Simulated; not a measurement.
Reaction (formal hydrolysis of the Si–N bond): `N[SiH](F)C[SiH3]` + H₂O → `O[SiH](F)C[SiH3]` + NH₃

Calculated with an electronic-structure code (gas phase, PBE0-D4/def2-TZVP geometries, no zero-point term in ΔE). CBS: MP2 limit from def2 TZ/QZ plus the TZ coupled-cluster correction, frozen cores. This one scheme is used for every species. DFT in def2-TZVPP. B3LYP here is the variant with VWN-RPA as its local correlation; programs differ in this. One conformer a species, not always the lowest.

`N[SiH](F)C[SiH3]`:

Cartesian coordinates in Å:
```
N -1.153 1.291 0.851
Si -0.222 1.188 -0.568
F -0.968 1.772 -1.867
C 0.191 -0.586 -0.909
Si 0.896 -1.503 0.566
H -1.881 0.628 1.061
H -1.306 2.169 1.317
H 0.972 2.046 -0.388
H 0.908 -0.619 -1.736
H -0.708 -1.107 -1.256
H 1.973 -0.708 1.213
H -0.172 -1.762 1.567
H 1.470 -2.811 0.148
```

H₂O:

Z-matrix (Å, degrees):
```
O
H 1 0.960
H 1 0.960 2 105.1
```

`O[SiH](F)C[SiH3]`:

```xyz
12

O     1.253   -0.763    2.295
Si    0.995   -0.610    0.689
F     2.165    0.267    0.038
C    -0.604    0.225    0.273
Si   -0.938    0.457   -1.561
H     1.184    0.012    2.854
H     1.093   -1.978    0.144
H    -1.417   -0.369    0.704
H    -0.636    1.210    0.754
H    -2.323    0.954   -1.773
H    -0.789   -0.840   -2.274
H     0.017    1.434   -2.142
```

NH₃:

Z-matrix (Å, degrees):
```
N
H 1 1.013
H 1 1.013 2 107.1
H 1 1.013 2 107.1 3 -114.5
```

| species | B3LYP energy (Eh) |
| --- | --- |
| `N[SiH](F)C[SiH3]` | -776.76989 |
| H₂O | -76.46667 |
| `O[SiH](F)C[SiH3]` | -796.66513 |
| NH₃ | -56.58862 |

(1) Work out ΔE.

Largest T1 diagnostic among the species: 0.011.

## Answers

(1) ΔE = (-796.66513) + (-56.58862) − (-776.76989) − (-76.46667) = -0.01719 Eh = -45.1 kJ/mol. CCSD(T)/CBS gives -39.1 kJ/mol.

The D4 term adds +4.4 kJ/mol with B3LYP and +2.4 kJ/mol with PBE0; it sums over pairs of atoms, weighted by their polarisabilities, and B3LYP, whose exchange is more repulsive, gets the larger term. In def2-TZVPP, CCSD(T) changes the Hartree–Fock value by +7.9 kJ/mol (the triples alone add +0.8 kJ/mol) and MP2 changes it by +9.0 kJ/mol.

Wall times of runs on species here (3 to 13 atoms): PBE0-D4/def2-TZVPP single point (4 runs), 0.2 to 5.5 s each on 2 to 4 threads; PBE0-D4/def2-TZVP vibrational analysis (2 runs), 0.8 to 7.5 s each on 2 threads; PBE0-D4/def2-TZVP relaxation (4 runs), 0.8 to 72 s each on 2 to 4 threads; CCSD(T)/def2-TZVPP single point (4 runs), 0.3 s to 4.8 min each on 2 to 4 threads. They ran on various AMD EPYC and Arm Neoverse processors (where recorded). Some hosts were shared with other jobs. The program was a development build.
